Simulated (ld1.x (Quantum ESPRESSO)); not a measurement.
**PBE PAW dataset for Pm (Z = 61), fully relativistic all-electron reference.**

ld1.x (Quantum ESPRESSO) 7.5 was run on this input:

```
&input
   title='Pm', zed=61., rel=2, dft='PBE', iswitch=3,
   config='[Xe] 4f4 5d1 6s2 6p0', rel_dist='average',
   nld=5, rlderiv=3.65, eminld=-5.0, emaxld=5.0, deld=0.02
 /
 &inputp
   pseudotype=3, lpaw=.true., tm=.true., lloc=-2, rcloc=2.35,
   nlcc=.true., new_core_ps=.true.,
   which_augfun='PSQ', rmatch_augfun_nc=.true.,
   file_pseudopw='Pm.UPF', file_wfcaegen='ae.wfc', file_wfcncgen='nc.wfc', file_beta='beta', file_chi='chi', file_wfcusgen='us.wfc'
 /
6
5S  1  0   2.00   0.00  1.80  1.85  0.0
6S  2  0   2.00   0.00  1.80  1.85  0.0
5P  2  1   6.00   0.00  2.55  3.05  0.0
6P  3  1   0.00   0.00  2.55  3.05  0.0
5D  3  2   1.00   0.00  2.65  3.35  0.0
5D  3  2   0.00   0.10  2.65  3.35  0.0
 &test
   configts(1)='5s2 5p6 5d1 6s2 6p0'
 /
```

Command:

```bash
ld1.x < Pm.in > Pm.out
```

Resulting log (shortened: banner, matrices, multipoles, cross overlaps and the repeated all-electron block are left out):

```
Program LD1 v.7.5
     --------------------------- All-electron run ----------------------------

     Pm
     dirac relativistic calculation

     atomic number is 61.00
     dft =PBE   lsd =0 sic =0 latt =0  beta=0.20 tr2=1.0E-14
     Exchange-correlation= PBE
                           (   1   4   3   4   0   0   0)
     mesh =1259 r(mesh) = 100.89962 a.u. xmin = -7.00 dx = 0.01250
     1 Ry =  13.60569312 eV, c = 137.03599908

     n l j   nl                  e(Ry)          e(Ha)          e(eV)
     Spin orbit split results
     1 0 0.5 1S 1( 2.00)     -3306.5001     -1653.2501    -44987.2259
     2 0 0.5 2S 1( 2.00)      -537.7523      -268.8762     -7316.4934
     2 1 0.5 2P 1( 2.00)      -509.2193      -254.6096     -6928.2814
     2 1 1.5 2P 1( 4.00)      -468.0453      -234.0226     -6368.0802
     3 0 0.5 3S 1( 2.00)      -117.7077       -58.8538     -1601.4944
     3 1 0.5 3P 1( 2.00)      -105.4847       -52.7423     -1435.1918
     3 1 1.5 3P 1( 4.00)       -97.2067       -48.6033     -1322.5640
     4 0 0.5 4S 1( 2.00)       -23.8092       -11.9046      -323.9408
     4 1 0.5 4P 1( 2.00)       -19.1552        -9.5776      -260.6199
     4 1 1.5 4P 1( 4.00)       -17.3394        -8.6697      -235.9149
     3 2 1.5 3D 1( 4.00)       -75.9793       -37.9897     -1033.7517
     3 2 2.5 3D 1( 6.00)       -74.1861       -37.0931     -1009.3536
     5 0 0.5 5S 1( 2.00)        -3.3181        -1.6591       -45.1456
     5 1 0.5 5P 1( 2.00)        -2.0422        -1.0211       -27.7859
     5 1 1.5 5P 1( 4.00)        -1.7852        -0.8926       -24.2888
     4 2 1.5 4D 1( 4.00)        -9.6830        -4.8415      -131.7436
     4 2 2.5 4D 1( 6.00)        -9.3586        -4.6793      -127.3296
     4 3 2.5 4F 1( 1.71)        -0.5706        -0.2853        -7.7634
     4 3 3.5 4F 1( 2.29)        -0.5322        -0.2661        -7.2416
     5 2 1.5 5D 1( 0.40)        -0.2190        -0.1095        -2.9790
     5 2 2.5 5D 1( 0.60)        -0.2015        -0.1007        -2.7415
     6 0 0.5 6S 1( 2.00)        -0.2889        -0.1445        -3.9313
     6 1 0.5 6P 1( 0.00)        -0.1093        -0.0547        -1.4872
     6 1 1.5 6P 1( 0.00)        -0.0940        -0.0470        -1.2792
     Averaged results
     1 0     1S 1( 2.00)     -3306.5001     -1653.2501    -44987.2259
     2 0     2S 1( 2.00)      -537.7523      -268.8762     -7316.4934
     2 1     2P 1( 6.00)      -481.7699      -240.8850     -6554.8139
     3 0     3S 1( 2.00)      -117.7077       -58.8538     -1601.4944
     3 1     3P 1( 6.00)       -99.9660       -49.9830     -1360.1066
     4 0     4S 1( 2.00)       -23.8092       -11.9046      -323.9408
     4 1     4P 1( 6.00)       -17.9447        -8.9723      -244.1499
     3 2     3D 1(10.00)       -74.9034       -37.4517     -1019.1128
     5 0     5S 1( 2.00)        -3.3181        -1.6591       -45.1456
     5 1     5P 1( 6.00)        -1.8709        -0.9354       -25.4545
     4 2     4D 1(10.00)        -9.4883        -4.7442      -129.0952
     4 3     4F 1( 4.00)        -0.5487        -0.2743        -7.4652
     5 2     5D 1( 1.00)        -0.2085        -0.1042        -2.8365
     6 0     6S 1( 2.00)        -0.2889        -0.1445        -3.9313
     6 1     6P 1( 0.00)        -0.0991        -0.0496        -1.3485

     final scf error:  5.2E-15 reached in  28 iterations

     Etot =  -20054.085401 Ry,  -10027.042700 Ha, -272849.731824 eV

     Ekin =   21687.919659 Ry,   10843.959830 Ha,  295079.179363 eV
     Encl =  -49043.618290 Ry,  -24521.809145 Ha, -667272.420090 eV
     Eh   =    7760.299611 Ry,    3880.149806 Ha,  105584.255052 eV
     Exc  =    -458.686382 Ry,    -229.343191 Ha,   -6240.746150 eV

     normalization and overlap integrals

     s(1S/1S) =  1.000000  <r> =   0.0232  <r2> =    0.0007  r(max) =   0.0148
     s(2S/2S) =  1.000000  <r> =   0.0985  <r2> =    0.0115  r(max) =   0.0843
     s(2P/2P) =  1.000000  <r> =   0.0824  <r2> =    0.0084  r(max) =   0.0640
     s(2P/2P) =  1.000000  <r> =   0.0890  <r2> =    0.0096  r(max) =   0.0690
     s(3S/3S) =  1.000000  <r> =   0.2601  <r2> =    0.0775  r(max) =   0.2379
     s(3P/3P) =  1.000000  <r> =   0.2498  <r2> =    0.0726  r(max) =   0.2263
     s(3P/3P) =  1.000000  <r> =   0.2624  <r2> =    0.0798  r(max) =   0.2379
     s(4S/4S) =  1.000000  <r> =   0.5919  <r2> =    0.3955  r(max) =   0.5497
     s(4P/4P) =  1.000000  <r> =   0.6069  <r2> =    0.4190  r(max) =   0.5566
     s(4P/4P) =  1.000000  <r> =   0.6351  <r2> =    0.4587  r(max) =   0.5852
     s(3D/3D) =  1.000000  <r> =   0.2339  <r2> =    0.0645  r(max) =   0.1900
     s(3D/3D) =  1.000000  <r> =   0.2379  <r2> =    0.0665  r(max) =   0.1924
     s(5S/5S) =  1.000000  <r> =   1.4176  <r2> =    2.2592  r(max) =   1.2701
     s(5P/5P) =  1.000000  <r> =   1.5900  <r2> =    2.8683  r(max) =   1.3863
     s(5P/5P) =  1.000000  <r> =   1.6788  <r2> =    3.2006  r(max) =   1.4574
     s(4D/4D) =  1.000000  <r> =   0.6791  <r2> =    0.5349  r(max) =   0.6000
     s(4D/4D) =  1.000000  <r> =   0.6891  <r2> =    0.5506  r(max) =   0.6075
     s(4F/4F) =  1.000000  <r> =   0.9536  <r2> =    1.1978  r(max) =   0.6229
     s(4F/4F) =  1.000000  <r> =   0.9658  <r2> =    1.2326  r(max) =   0.6307
     s(5D/5D) =  1.000000  <r> =   2.8236  <r2> =    9.7572  r(max) =   2.0170
     s(5D/5D) =  1.000000  <r> =   2.9107  <r2> =   10.3933  r(max) =   2.0681
     s(6S/6S) =  1.000000  <r> =   4.1583  <r2> =   19.6236  r(max) =   3.5400
     s(6P/6P) =  1.000000  <r> =   5.5392  <r2> =   35.3266  r(max) =   4.5454
     s(6P/6P) =  1.000000  <r> =   5.8717  <r2> =   39.7000  r(max) =   4.7785

     ------------------------ End of All-electron run ------------------------

     --------------------- Generating PAW atomic setup --------------------

      Generating local potential from pseudized AE potential:
      Matching radius rcloc =   2.3500
      Enforcing V''(0)=0 (lloc=-2)

      Local pseudo, rcloc= 2.373 Estimated cut-off energy=     5.74 Ry

      Computing core charge for nlcc:

       r > 1.07 : true rho core
      Core charge pseudized with two Bessel functions
      Integrated core pseudo-charge :  22.78

     Fully relativistic calculation: |psi|^2

     Wfc 5S LC norm =  0.99975971 SC norm =  0.00024029 missing  0.00000000
     Speed at rcutus      0.380 a.u.,  v/c =  0.002770,  (v/c)^2 = -0.00000767

     Wfc 6S LC norm =  0.99997258 SC norm =  0.00002593 missing  0.00000149
     Speed at rcutus      0.150 a.u.,  v/c =  0.001097,  (v/c)^2 =  0.00000120

     Wfc 5P LC norm =  0.99980877 SC norm =  0.00019122 missing  0.00000001
     Speed at rcutus      0.225 a.u.,  v/c =  0.001643,  (v/c)^2 = -0.00000270

     Wfc 5P LC norm =  0.99982735 SC norm =  0.00017259 missing  0.00000006
     Speed at rcutus      0.237 a.u.,  v/c =  0.001732,  (v/c)^2 = -0.00000300

     Wfc 6P LC norm =  0.99998530 SC norm =  0.00001452 missing  0.00000019
     Speed at rcutus      0.292 a.u.,  v/c =  0.002134,  (v/c)^2 =  0.00000455

     Wfc 6P LC norm =  0.99998685 SC norm =  0.00001105 missing  0.00000210
     Speed at rcutus      0.254 a.u.,  v/c =  0.001852,  (v/c)^2 =  0.00000343

     Wfc 5D LC norm =  0.99993482 SC norm =  0.00006517 missing  0.00000002
     Speed at rcutus      0.324 a.u.,  v/c =  0.002362,  (v/c)^2 =  0.00000558

     Wfc 5D LC norm =  0.99993848 SC norm =  0.00005955 missing  0.00000197
     Speed at rcutus      0.334 a.u.,  v/c =  0.002440,  (v/c)^2 =  0.00000595
      Wfc-us  5S rcutus= 1.848  Estimated cut-off energy=    15.24 Ry
      Wfc-us  6S rcutus= 1.848  Estimated cut-off energy=    26.95 Ry
      Wfc-us  5P rcutus= 3.047  Estimated cut-off energy=     9.54 Ry
      Wfc-us  5P rcutus= 3.047  Estimated cut-off energy=     9.43 Ry
      Wfc-us  6P rcutus= 3.047  Estimated cut-off energy=    17.87 Ry
      Wfc-us  6P rcutus= 3.047  Estimated cut-off energy=    17.68 Ry
      Wfc-us  5D rcutus= 3.367  Estimated cut-off energy=    10.21 Ry
      Wfc-us  5D rcutus= 3.367  Estimated cut-off energy=    10.18 Ry
      Wfc-us  5D rcutus= 3.367  Estimated cut-off energy=    12.90 Ry
      Wfc-us  5D rcutus= 3.367  Estimated cut-off energy=    12.41 Ry

     Required augmentation: PSQ   radius:    3.350000

     Q pseudized with Bessel functions
     Expected ecutrho=     105.2942 due to l1=  0   l2=  2

     Estimated PAW energy = -515.168422 Ryd

     ------------------- End of pseudopotential generation -------------------

     Computing logarithmic derivative in   3.65244
     Computing logarithmic derivative in   3.65244
     Computing the partial wave expansion
     R is outside the sphere for l=    0 j= 0.50
     R is outside the sphere for l=    0 j= 0.50
     R is outside the sphere for l=    1 j= 0.50
     R is outside the sphere for l=    1 j= 0.50
     R is outside the sphere for l=    1 j= 1.50
     R is outside the sphere for l=    1 j= 1.50
     R is outside the sphere for l=    2 j= 1.50
     R is outside the sphere for l=    2 j= 1.50
     R is outside the sphere for l=    2 j= 2.50
     R is outside the sphere for l=    2 j= 2.50

     ---------------------- Testing the pseudopotential ----------------------

     Pm
     dirac relativistic calculation

     atomic number is 61.00   valence charge is 11.00
     dft = SLA  PW   PBX  PBC   lsd =0 sic =0 latt =0  beta=0.20 tr2=1.0E-14
     mesh =1259 r(mesh) = 100.89962 xmin = -7.00 dx = 0.01250

     n l  j  nl             e AE (Ry)       e PS (Ry)    De AE-PS (Ry)
     1 0 0.5 5S   1( 2.00)       -3.31814       -3.31814        0.00000
     2 1 0.5 5P   1( 2.00)       -2.04223       -2.04223        0.00000
     2 1 1.5 5P   1( 4.00)       -1.78519       -1.78519        0.00000
     3 2 1.5 5D   1( 0.40)       -0.21895       -0.21895        0.00000
     3 2 2.5 5D   1( 0.60)       -0.20150       -0.20150        0.00000
     2 0 0.5 6S   1( 2.00)       -0.28894       -0.28894       -0.00000
     3 1 0.5 6P   1( 0.00)       -0.10931       -0.10931       -0.00000
     3 1 1.5 6P   1( 0.00)       -0.09402       -0.09402        0.00000

     eps = 5.0E-17  iter =  4

     Etot =  -20054.085401 Ry,  -10027.042700 Ha, -272849.731824 eV
     Etotps =  -515.168417 Ry,    -257.584208 Ha,   -7009.223388 eV

     Ekin =     130.881561 Ry,      65.440781 Ha,    1780.734358 eV
     Encl =    -240.819086 Ry,    -120.409543 Ha,   -3276.510586 eV
     Ehrt =      53.455488 Ry,      26.727744 Ha,     727.298959 eV
     Ecxc =    -458.686380 Ry,    -229.343190 Ha,   -6240.746120 eV
     (Ecc =     -64.304798 Ry,     -32.152399 Ha,    -874.911349 eV)

     ---------------------- End of pseudopotential test ----------------------
```

Generation and configuration tests took about 1.9 s on one core of a shared server CPU.
